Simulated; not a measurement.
Reactions of BFH$_{2}$Zn (`[BH2][Zn][F]`).

Computed with an electronic-structure code on PBE0-D4/def2-TZVP structures; ΔE is electronic, products minus reactants. CCSD(T)/CBS adds triple-zeta CCSD(T) − MP2 to the extrapolated MP2 energy (def2 sets, frozen cores). This one scheme is used for every species. Functionals use def2-TZVPP. def2 core potentials past Kr. For Br, Ge, Se, Sn outer-core shells are correlated without core-valence functions, which leaves a few kJ/mol of doubt a bond. Scalar relativity is left out up to krypton. Each species was taken in one conformer, which may not be the lowest.

```
                                                                         reaction  ωB97X-V (kJ/mol)  PBE-D4 (kJ/mol)  CCSD/CBS(def2) (kJ/mol)  r2SCAN-D4 (kJ/mol)  CCSD(T)/CBS(def2) (kJ/mol)
  `[BH2][Zn][F]` + `[SiH3][SnH2][CH2]Cl` → `[F][Zn][CH2]Cl` + `[BH2][SnH2][SiH3]`                 0               -3                       -3                  -4                          -3
                                       `[BH2][Zn][F]` + HBr → `[F][Zn][Br]` + BH₃              -135             -113                     -148                -128                        -143
      `[BH2][Zn][F]` + `CC(C)[O][GeH2][F]` → `[BH2][GeH2][F]` + `CC(C)[O][Zn][F]`                30               27                       22                  27                          23
`[BH2][Zn][F]` + `[SiH3][Al]1[CH2][O]1` → `[BH2][Zn][SiH3]` + `[F][Al]1[CH2][O]1`               -65              -55                      -71                 -63                         -69
                       `[BH2][Zn][F]` + `B1N[SiH2]1` → `BN1B[SiH2]1` + `[F][ZnH]`              -102              -96                     -101                -102                        -101
                       `[BH2][Zn][F]` + `N[SiH](F)F` → `BN[SiH](F)F` + `[F][ZnH]`              -147             -145                     -144                -148                        -146
                                `[BH2][Zn][F]` + `NCS` → `[BH2][Zn][NH2]` + `FCS`                76               69                       82                  70                          80
                              `[BH2][Zn][F]` + `CC[SeH]` → `B[Se]CC` + `[F][ZnH]`              -110             -117                     -111                -119                        -115
                                     `[BH2][Zn][F]` + `SBS` → `BSBS` + `[F][ZnH]`               -90              -91                      -89                 -94                         -91
                             `[BH2][Zn][F]` + `CC(N)S` → `C[CH](S)[Zn][F]` + `BN`              -189             -197                     -193                -199                        -196
```

Largest T1 diagnostic: 0.018, for `[F][ZnH]`.

Wall times of runs on species here (2 to 15 atoms): PBE-D4/def2-TZVPP single point (28 runs), 0.55 to 10 s each on 2 to 4 threads, plus one NVIDIA H100 GPU for one of the runs; r2SCAN-D4/def2-TZVPP single point (28 runs), 0.9 to 18 s each on 2 to 4 threads, plus one NVIDIA H100 GPU for one of the runs; PBE0-D4/def2-TZVP relaxation (28 runs), 2 s to 1.9 min each on 2 to 4 threads, plus one NVIDIA H100 GPU for 3 of the runs; PBE0-D4/def2-TZVP vibrational analysis (24 runs), 3.5 s to 3.2 min each on 2 to 4 threads, plus one NVIDIA H100 GPU for one of the runs. They ran on various AMD EPYC, Arm Neoverse and Intel Xeon processors (where recorded). Some hosts and some GPUs were shared, and the program was a development build.
